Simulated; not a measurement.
Computed with an electronic-structure code on PBE0-D4/def2-TZVP structures; ΔE is electronic, products minus reactants. CBS: MP2 limit from def2 TZ/QZ plus the TZ coupled-cluster correction, frozen cores. DFT in def2-TZVPP. Each species was taken in one conformer, which may not be the lowest.

Consider the ligand exchange at the Al–C bond: `CC/C=[CH]/[AlH2]` + `BBO` → `BB[O][AlH2]` + `C=CCC`.

(1) Is it downhill or uphill in electronic energy at CCSD(T)/CBS, and by how much? (Best estimate.)

(2) What do these levels give: PBE-D4, ωB97M-V, MP2/def2-TZVPP, SCS-MP2/def2-TZVPP, CCSD/def2-TZVPP, MP2/CBS(def2)? (An estimate is asked.)

Largest T1 diagnostic among the species: 0.014.

## Answers

(1) The program gave: Downhill: ΔE = -126.7 kJ/mol.

(2) The calculation gave: PBE-D4 -115.7, ωB97M-V -124.7, MP2/def2-TZVPP -125.7, SCS-MP2/def2-TZVPP -129.1, CCSD/def2-TZVPP -128.3, MP2/CBS(def2) -127.3 kJ/mol.

In def2-TZVPP, CCSD(T) changes the Hartree–Fock value by +15.1 kJ/mol (the triples alone add +3.2 kJ/mol) and MP2 changes it by +14.5 kJ/mol.

Wall-clock times of runs on species here: PBE0-D4/def2-TZVP vibrational analysis (3 runs), 35 s to 1.8 min each. They ran on 2 threads of Arm Neoverse V1 or Arm Neoverse V2 (where recorded). Some shared hosts; development build.
